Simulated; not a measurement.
Reaction R1 → P1, each structure at its B3LYP-D3(BJ)/def2-TZVP stationary point, reached from a drawn start; harmonic modes at that level show minima.
R1, FH7OSi2 (SMILES F.[SiH3]O[SiH3]) (charge 0, multiplicity 1):
```xyz
11

Si     1.5385     0.0772     0.4753
O     -0.0064    -0.0995    -0.1187
Si    -1.5033     0.5148     0.2723
H      2.4122    -0.7964    -0.3274
H      1.9483     1.4928     0.3504
H      1.5584    -0.3199     1.9001
H     -1.8271     0.1505     1.6689
H     -2.4722    -0.0793    -0.6655
H     -1.4739     1.9876     0.1392
H     -0.0702    -1.1738    -1.4776
F     -0.1041    -1.7538    -2.2169
```
P1, FH7OSi2 (SMILES F[SiH3].O[SiH3]) (charge 0, multiplicity 1):
```xyz
11

Si    -1.804     0.689    -0.164
O     -0.538     0.403     0.873
H     -1.547     1.882    -1.004
H     -1.899    -0.519    -1.003
H     -3.063     0.901     0.589
H     -0.318     1.069     1.529
Si     1.772    -0.856    -0.137
F      3.111    -1.560    -0.702
H      1.218    -0.065    -1.253
H      2.198    -0.003     0.990
H      0.867    -1.940     0.281
```

P less R. No zero-point or thermal terms. One arrangement of each flexible species, with no search for the lowest. No counterpoise correction.

Correlated levels freeze the cores. CBS(a, b) extrapolates the correlation energy as X⁻³ and adds the Hartree–Fock energy of set b.

Codes used: unnamed code (Gaussian basis) for Hartree–Fock, density functionals and correlated methods. No computed number here is a measurement.

Q: Estimate the reaction energy that SVWN5/def2-TZVPPD returns for this input.

A: -1.8 kcal/mol

Q: Estimate the reaction energy that CCSD/aug-cc-pV(D+d)Z returns for this input.

A: -4.3 kcal/mol

Q: Give the reaction energy at the level MP2/CBS(aug-cc-pV(T+d)Z, aug-cc-pV(Q+d)Z) + ΔCCSD(T)/aug-cc-pV(T+d)Z.

A: -3.0 kcal/mol

The program is an electronic-structure code.
